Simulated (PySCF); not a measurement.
These are B3LYP-D3(BJ)/def2-TZVP // B3LYP-D3(BJ)/def2-SVP (PySCF) values and carry that method's errors. Gas-phase values, no solvent. B3LYP has the VWN-RPA correlation part, as in Gaussian. Delta-SCF ions had no search for a lower state. Excitations are Tamm–Dancoff values on a coarser integration grid. The basis has no diffuse functions, so Rydberg states are missing or too high.

Reference species (SMILES): `N#Cc1cc2cccccc-2c1` (neutral, multiplicity 1).

```json
{
  "T1 excitation (TDA)": "1.90 eV",
  "vertical ionisation energy (Delta-SCF)": "7.87 eV"
}
```

Changed species: `N#Cc1cccc2cccc-2c1`.

Question: Predict the effect on the T1 excitation (TDA) and vertical ionisation energy (Delta-SCF).

Answer: the T1 excitation (TDA) rises by 0.09 eV, to 1.99 eV; the vertical ionisation energy (Delta-SCF) falls by 0.06 eV, to 7.81 eV.
